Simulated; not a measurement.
A first, cheap relaxation of CH₄BClOSn, SMILES `[Cl][SnH]1[CH2]B[O]1`.

```yaml
crystal:
  periodic: [false, false, false]
  atoms:
    - {symbol: Cl, position_ang: [-1.776300, 0.752600, -2.280200]}
    - {symbol: Sn, position_ang: [0.077100, 0.948600, -0.918500]}
    - {symbol: C, position_ang: [0.436700, -0.787500, 0.092900]}
    - {symbol: B, position_ang: [-0.234500, -0.368900, 1.451400]}
    - {symbol: O, position_ang: [-0.414000, 1.036800, 0.973400]}
    - {symbol: H, position_ang: [1.445700, 1.975600, -1.348200]}
    - {symbol: H, position_ang: [0.030400, -1.667300, -0.378000]}
    - {symbol: H, position_ang: [1.593300, -0.911700, 0.284300]}
    - {symbol: H, position_ang: [-1.070000, -1.024600, 2.105800]}
basis:
  gaussian: {orbitals: def2-SVP}
hamiltonian: {xc: pbe, dispersion: d4}
relax: {f_tol: 0.03, max_steps: 200}
```

```sh
$ dft run in.yaml --threads 4 --pin off --events-out ev --progress --plain
```

Shortened log:

```
Functional definition: PBE
mean field -22162.57465970 eV, -814.4595964113 hartree, gradient 3.3e-5 eV, S^2 0.000000; 0 other end points of the search recorded, 0 dependent functions left out
relax step   1: F+E_penalty+E_count = -22162.80806888 eV  Δ(F+E_penalty+E_count) = +0.000e0 eV  max|allowed force component| = 5.451e0 eV/Å  Δτ_max = 0.0000 Å  (30 SCF iters, accepted)
mean field -22164.19415417 eV, -814.5191117355 hartree, gradient 2.2e-5 eV, S^2 0.000000; 0 other end points of the search recorded, 0 dependent functions left out
relax step   2: F+E_penalty+E_count = -22164.42557794 eV  Δ(F+E_penalty+E_count) = -1.618e0 eV  max|allowed force component| = 2.307e0 eV/Å  Δτ_max = 0.1949 Å  (33 SCF iters, accepted)
mean field -22164.49664783 eV, -814.5302281725 hartree, gradient 1.1e-5 eV, S^2 0.000000; 0 other end points of the search recorded, 0 dependent functions left out
relax step   3: F+E_penalty+E_count = -22164.72583198 eV  Δ(F+E_penalty+E_count) = -3.003e-1 eV  max|allowed force component| = 2.515e0 eV/Å  Δτ_max = 0.1949 Å  (30 SCF iters, accepted)
mean field -22164.65239891 eV, -814.5359519190 hartree, gradient 1.7e-5 eV, S^2 0.000000; 0 other end points of the search recorded, 0 dependent functions left out
relax step   4: F+E_penalty+E_count = -22164.88032429 eV  Δ(F+E_penalty+E_count) = -1.545e-1 eV  max|allowed force component| = 1.320e0 eV/Å  Δτ_max = 0.1455 Å  (29 SCF iters, accepted)
mean field -22164.67436492 eV, -814.5367591548 hartree, gradient 9.6e-6 eV, S^2 0.000000; 0 other end points of the search recorded, 0 dependent functions left out
relax step   5: F+E_penalty+E_count = -22164.90340138 eV  Δ(F+E_penalty+E_count) = -2.308e-2 eV  max|allowed force component| = 6.002e-1 eV/Å  Δτ_max = 0.2000 Å  (36 SCF iters, accepted)
mean field -22164.71711577 eV, -814.5383302197 hartree, gradient 2.7e-5 eV, S^2 0.000000; 0 other end points of the search recorded, 0 dependent functions left out
relax step   6: F+E_penalty+E_count = -22164.94490009 eV  Δ(F+E_penalty+E_count) = -4.150e-2 eV  max|allowed force component| = 2.559e-1 eV/Å  Δτ_max = 0.0575 Å  (28 SCF iters, accepted)
mean field -22164.73175116 eV, -814.5388680604 hartree, gradient 1.7e-5 eV, S^2 0.000000; 0 other end points of the search recorded, 0 dependent functions left out
relax step   7: F+E_penalty+E_count = -22164.95839124 eV  Δ(F+E_penalty+E_count) = -1.349e-2 eV  max|allowed force component| = 1.356e-1 eV/Å  Δτ_max = 0.1134 Å  (28 SCF iters, accepted)
mean field -22164.73875456 eV, -814.5391254306 hartree, gradient 1.6e-5 eV, S^2 0.000000; 0 other end points of the search recorded, 0 dependent functions left out
relax step   8: F+E_penalty+E_count = -22164.96435100 eV  Δ(F+E_penalty+E_count) = -5.960e-3 eV  max|allowed force component| = 2.144e-1 eV/Å  Δτ_max = 0.0680 Å  (29 SCF iters, accepted)
mean field -22164.74147638 eV, -814.5392254555 hartree, gradient 9.3e-6 eV, S^2 0.000000; 0 other end points of the search recorded, 0 dependent functions left out
relax step   9: F+E_penalty+E_count = -22164.96711012 eV  Δ(F+E_penalty+E_count) = -2.759e-3 eV  max|allowed force component| = 1.240e-1 eV/Å  Δτ_max = 0.0400 Å  (30 SCF iters, accepted)
mean field -22164.74271403 eV, -814.5392709386 hartree, gradient 2.6e-5 eV, S^2 0.000000; 0 other end points of the search recorded, 0 dependent functions left out
relax step  10: F+E_penalty+E_count = -22164.96847649 eV  Δ(F+E_penalty+E_count) = -1.366e-3 eV  max|allowed force component| = 6.240e-2 eV/Å  Δτ_max = 0.0193 Å  (29 SCF iters, accepted)
mean field -22164.74298446 eV, -814.5392808767 hartree, gradient 2.7e-5 eV, S^2 0.000000; 0 other end points of the search recorded, 0 dependent functions left out
relax step  11: F+E_penalty+E_count = -22164.96883674 eV  Δ(F+E_penalty+E_count) = -3.603e-4 eV  max|allowed force component| = 1.747e-2 eV/Å  Δτ_max = 0.0129 Å  (30 SCF iters, accepted)
mean field -22164.74298446 eV, -814.5392808767 hartree, gradient 2.7e-5 eV, S^2 0.000000; 1 other end points of the search recorded, 0 dependent functions left out
Total energy: -22164.96887747 eV, -814.5475822914 hartree
Atom 0 at    -1.527035     0.932601    -2.596643 Å, force    -0.005752     0.000640    -0.005627 eV/Å
Atom 1 at     0.149339     0.893042    -0.918938 Å, force    -0.000698    -0.006773     0.005932 eV/Å
Atom 2 at     0.471425    -0.999516     0.113682 Å, force     0.005364    -0.009468     0.010103 eV/Å
Atom 3 at    -0.330310    -0.264938     1.306745 Å, force     0.017466    -0.000971    -0.009887 eV/Å
Atom 4 at    -0.752094     0.984365     0.984874 Å, force    -0.006592    -0.011579     0.006166 eV/Å
Atom 5 at     1.150457     2.276117    -1.209645 Å, force     0.006216     0.001887    -0.003499 eV/Å
Atom 6 at    -0.052796    -1.838934    -0.388190 Å, force    -0.003968     0.016469     0.000390 eV/Å
Atom 7 at     1.529752    -1.286200     0.279587 Å, force    -0.007900     0.006598     0.001713 eV/Å
Atom 8 at    -0.550338    -0.742937     2.411427 Å, force    -0.004137     0.003195    -0.005292 eV/Å
Dipole moment:     0.612338    -0.159626    -0.199923 e Å
```

Run time 22 s (4 threads of a server CPU on a shared host); peak host memory 0.2 GiB.
